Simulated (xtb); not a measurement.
C3H6BFO, SMILES C=CB(F)CO. All values are semi-empirical tight-binding results from xtb (GFN2-xTB unless named), good for trends rather than for accurate numbers. Coordinates come from a GFN2-xTB optimisation. This is a generated structure with no PubChem entry under its InChIKey; it may be hypothetical. Other conformers were not sampled.

Computed properties:
```
Item                                             Result
----------------------------------------  -------------
orbital gap                                     3.16 eV
dipole moment                                    2.02 D
zero-point energy                         55.1 kcal/mol
G − E(el) at 298.15 K (modified RRHO)     35.1 kcal/mol
static polarisability (D4 model)             55.6 bohr³
solvation energy, GFN2-xTB/ALPB(water)    -4.8 kcal/mol
solvation energy, GFN2-xTB/ALPB(toluene)  -5.1 kcal/mol
```

Computed IR lines (harmonic; lines under 4 % of the strongest left out, lines within 3 cm⁻¹ merged):
ν (cm⁻¹): 258 (s), 324 (w), 498 (w), 785 (s), 939 (w), 1012 (w), 1039 (w), 1042 (vs), 1115 (w), 1138 (s), 1237 (s), 1288 (vs), 1299 (w), 1407 (w), 1440 (w), 1644 (m), 2827 (m), 2942 (w), 3042 (m), 3083 (w), 3112 (m), 3570 (w) (against the strongest line: vs over 80 %, s over 45 %, m over 15 %, w over 4 %, vw less)
